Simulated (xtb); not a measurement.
C₃H₁₂AsIn, triplet, at the geometry of the source list (GFN-xTB shapes and energies of metal compounds can be far from the true ones) (a higher spin typed on purpose: for a closed-shell molecule this is an excited state). Base run: GFN2-xTB (xtb).

Here is a job for xtb.
```
$ xtb mol.xyz --gfn 2 --uhf 2 --json

# file mol.xyz
17

In     0.06800000     0.43760000     0.80770000
C      2.29200000     0.47700000     0.60500000
H      2.70570000    -0.51210000     0.79990000
H      2.74940000     1.18710000     1.29310000
H      2.54790000     0.77200000    -0.41210000
C     -0.95010000    -1.25880000     1.85050000
H     -1.33480000    -1.93960000     1.09290000
H     -1.78440000    -0.91460000     2.46100000
H     -0.25290000    -1.80350000     2.48470000
C     -1.15000000     2.10770000    -0.04720000
H     -1.97940000     2.37910000     0.60560000
H     -1.55730000     1.77670000    -1.00210000
H     -0.53670000     2.99090000    -0.21900000
As    -0.14720000    -1.12860000    -1.99380000
H      0.74230000    -2.21150000    -2.52250000
H     -0.07770000    -0.45570000    -3.32970000
H     -1.33480000    -1.90360000    -2.47380000
```

Variants of this job, named by their change:

| change | ΔE vs base (mEh) | dipole (D) | G_solv (kcal/mol) | SCF cycles |
|---|---|---|---|---|
| base | 0.000 | 1.44 | - | 18 |
| file = coord | 0.000 | 1.44 | - | 18 |
| alpb = hexane | -10.775 | 1.51 | -6.78 | 18 |
| etemp = 3000 | -14.954 | 0.29 | - | 14 |
| gbsa = acetonitrile | -10.796 | 1.55 | -6.80 | 18 |
| acc = 0.0001 | 0.000 | 1.44 | - | 26 |
| acc = 1000 | 0.008 | 1.44 | - | 13 |
| acc = 30 | 0.001 | 1.44 | - | 14 |

ALPB and GBSA are two models with their own fitted parameters for each solvent, which aren't always the measured dielectric constant.
